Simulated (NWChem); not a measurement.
AlH4SCl; SMILES of its parts S.[AlH2][Cl]

```xyz
7

Al    -1.0656    -0.2790     0.0019
H     -1.7778    -0.0413     1.4124
H     -1.7824    -0.0434    -1.4066
Cl     0.5843    -1.6681     0.0002
S      0.3555     1.8771    -0.0021
H      1.2027     1.4467     0.9769
H      1.1991     1.4454    -0.9836
```
Atoms are numbered in this order, from 1.

Level: PBE-D3(BJ)/def2-SVP (NWChem), optimised geometry, unscaled harmonic frequencies. 

| frequency (cm⁻¹) | IR intensity (km/mol) |
|---|---|
| 78 | 22.2 |
| 99 | 7.3 |
| 219 | 21.1 |
| 287 | 11.1 |
| 420 | 10.6 |
| 491 | 27.0 |
| 510 | 39.0 |
| 568 | 9.5 |
| 650 | 361.1 |
| 753 | 246.4 |
| 1136 | 2.2 |
| 1877 | 100.8 |
| 1886 | 238.0 |
| 2606 | 7.5 |
| 2626 | 6.7 |

```yaml
zero_point_energy: 20.3 kcal/mol
thermal correction to the enthalpy at 298.15 K (with zero-point energy): 25.0 kcal/mol
heat capacity Cv: 20.4 cal/(mol K)
entropy at 298.15 K and 1 atm (symmetry number 1): 80.5 cal/(mol K)
dipole_moment: 3.83 D
```

Rigid rotor and harmonic oscillator; modes under 100 cm⁻¹ make the entropy uncertain.
